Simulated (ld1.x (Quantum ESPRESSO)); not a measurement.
**Building the PAW potential for berkelium (PBE, scalar-relativistic).**

ld1.x (Quantum ESPRESSO) 7.5 input, shortened:

```
&input
   title='Bk', zed=97., rel=1, dft='PBE', iswitch=3,
   config='[Rn] 5f9 6d0 7s1.5 7p0.5'
 /
 &inputp
   pseudotype=3, lpaw=.true., tm=.true., lloc=-1, rcloc=2.00,
   nlcc=.true., new_core_ps=.true., rcore=1.05,
   which_augfun='PSQ', rmatch_augfun_nc=.true.
 /
8
6S  1  0   2.00   0.00  1.70  2.05  0.0
7S  2  0   1.50   0.00  1.70  2.05  0.0
6P  2  1   6.00   0.00  2.25  3.05  0.0
7P  3  1   0.50   0.00  2.25  3.05  0.0
6D  3  2   0.00   0.00  3.35  4.35  0.0
6D  3  2   0.00   0.85  3.35  4.35  0.0
5F  4  3   9.00   0.00  0.80  1.05  0.0
5F  4  3   0.00   3.05  0.80  1.05  0.0
 &test
   configts(1)='5f9 6s2 6p6 6d0 7s1.5 7p0.5'
 /
```

Q: Does the generator finish with these settings?

A: Yes, a potential is produced and its reference levels are reproduced.

Q: Is the overlap operator S = 1 + Σ q|β⟩⟨β| positive definite (Bessel basis up to 400 Ry)?

A: No: its lowest eigenvalue is -0.339, in the p channel, so the generalised eigenproblem breaks down once the basis is large enough.

Its largest configuration-test error is -11 meV (5f9 6s2 6p6 6d0 7s0 7p0). Test run stopped at test 4 of 7 (negative rho).

The ghost test of this file was not conclusive. Its overlap operator is not positive definite in a basis up to 400 Ry (lowest eigenvalue s -0.16, p -0.34), so the file is unfit for use: the generalised eigenproblem breaks down once the basis is large enough, and its test numbers describe a broken file.

Time and hardware: the run behind this needed 3.4 s (wall time) on one thread (processor not recorded).
